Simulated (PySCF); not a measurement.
Radial density of Cm⁺ (curium, charge +1)

BP86, [Rn] 5f6 6d1 7s2, one real determinant (an excited configuration). All numbers are calculated (PySCF 2.14, the spin-free X2C one-electron Hamiltonian (Gaussian nucleus), in ANO-RCC-VTZP (9s8p6d4f2g1h, 120 functions)).

```
r (bohr)  4πr²ρ (e/bohr)  4πr²(ρα − ρβ)
  0.0111           133.8         0.0007
  0.0187           125.8         0.0017
  0.0315           179.9         0.0048
  0.0530           169.7         0.0184
  0.0891           167.5         0.1759
   0.150           147.6         0.9685
   0.252           133.2         1.4348
   0.424           66.72         0.0667
   0.713           40.91         4.8342
    1.20           16.37         4.8873
    2.02           5.055         1.3150
    3.39           1.081         0.2459
    5.71          0.1061         0.0142
    9.60       0.0003682         0.0002
```

Densities and radii are taken from the X2C orbitals without a picture-change correction, which distorts them close to the nucleus.

⟨L²⟩ = 19.39 against 30 for a pure H term, so this real determinant mixes terms. Spin-orbit coupling, absent here, splits the open shell strongly. ⟨S²⟩ = 16.14 against 15.75 shows spin contamination.
